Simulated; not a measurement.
CHAlOSe (`[Se]=[C]1[O][AlH]1`) at its PBE0-D4/def2-TZVP geometry, where that method's forces vanish. The species carries charge 0 and has multiplicity 1.

```xyz
5

Se   -0.5527    1.3644    2.1592
C    -0.2152    0.4520    0.7094
O    -1.0335   -0.0250   -0.2452
Al    0.6128   -0.4940   -0.7005
H     1.1886   -1.2974   -1.9228
```

Problem. What forces (eV/Å) does B3LYP-D4/def2-TZVPP give on these atoms? (Best estimate.)

Solution. The program gave:
```
Se1 -0.056  0.168  0.269
C2   0.170  0.010  0.048
O3  -0.237 -0.097 -0.207
Al4  0.163 -0.121 -0.168
H5  -0.040  0.040  0.058
```

B3LYP here is the variant with VWN-RPA as its local correlation; programs differ in this.

Wall-clock time of a run on this molecule: PBE0-D4/def2-TZVP vibrational analysis, 81 s. It ran on 2 threads of Arm Neoverse V1. Shared host; development build.
